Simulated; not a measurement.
Gas-phase electronic energies from the program, PBE0-D4/def2-TZVP geometries. CCSD(T)/CBS adds triple-zeta CCSD(T) − MP2 to the extrapolated MP2 energy (def2 sets, frozen cores). One conformer a species, not always the lowest.

`CBO[SiH2][SiH3]` → `COB[SiH2][SiH3]`  (isomerisation)

```
          species  CCSD/def2-TZVPP energy (Eh)
`CBO[SiH2][SiH3]`                   -721.51830
`COB[SiH2][SiH3]`                   -721.44707
```

Q: Work out ΔE.

A: ΔE = (-721.44707) − (-721.51830) = 0.07123 Eh = +187.0 kJ/mol. CCSD(T)/CBS gives +188.1 kJ/mol.

Largest T1 diagnostic among the species: 0.015.

In def2-TZVPP, CCSD(T) changes the Hartree–Fock value by −16.0 kJ/mol (the triples alone add −3.3 kJ/mol) and MP2 changes it by −4.3 kJ/mol. The D4 term adds +4.6 kJ/mol with B3LYP and +2.6 kJ/mol with PBE0; it sums over pairs of atoms, weighted by their polarisabilities, and B3LYP, whose exchange is more repulsive, gets the larger term. From PBE to PBE0 (25 % exact exchange), in def2-TZVPP and without D4, ΔE moves by +10.2 kJ/mol.

B3LYP here is the variant with VWN-RPA as its local correlation; programs differ in this.

Wall times of runs on species here (14 atoms): PBE0-D4/def2-TZVPP single point (2 runs), 4.1 to 5.5 s each; CCSD(T)/def2-TZVPP single point (2 runs), 16 to 18 min each. They ran on 4 threads of Arm Neoverse V1 or Arm Neoverse V2. The hosts were shared, and the program was a development build.
